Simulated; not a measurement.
Compare A (`C[SiH2][NH][AlH2]`) with its isomer B (`C[NH][AlH][SiH3]`).

Computed with an electronic-structure code on PBE0-D4/def2-TZVP structures; ΔE is electronic, products minus reactants. CCSD(T)/CBS is the MP2 limit (def2-TZVPP, def2-QZVPP) plus CCSD(T) − MP2 in def2-TZVPP, frozen cores. DFT in def2-TZVPP. B3LYP here is the variant with VWN-RPA as its local correlation; programs differ in this. One conformer a species, not always the lowest.

Which is lower in electronic energy at CCSD(T)/CBS, and by how much? (Best estimate.)

The calculation gave: A, by 31.9 kcal/mol.

Give E(B) − E(A) in kcal/mol with r2SCAN-D4, CCSD/def2-TZVPP, B2PLYP, MP2/def2-TZVPP, HF/def2-TZVPP, B3LYP, PBE0-D4. (An estimate is asked.)

The calculation gave: r2SCAN-D4 30.7, CCSD/def2-TZVPP 31.5, B2PLYP 31.7, MP2/def2-TZVPP 34.4, HF/def2-TZVPP 33.7, B3LYP 29.8, PBE0-D4 28.0. None reverses the order clearly.

Largest T1 diagnostic: 0.013.

From PBE to PBE0 (25 % exact exchange), in def2-TZVPP and without D4, E(B) − E(A) moves by +2.1 kcal/mol.

Wall times of runs on species here (12 atoms): PBE0-D4/def2-TZVPP single point (2 runs), 2.8 to 3.6 s each; PBE0-D4/def2-TZVP vibrational analysis, 2.3 min. They ran on 4 threads of Arm Neoverse V1 or Intel Xeon Platinum 8375C. The hosts were shared, and the program was a development build.
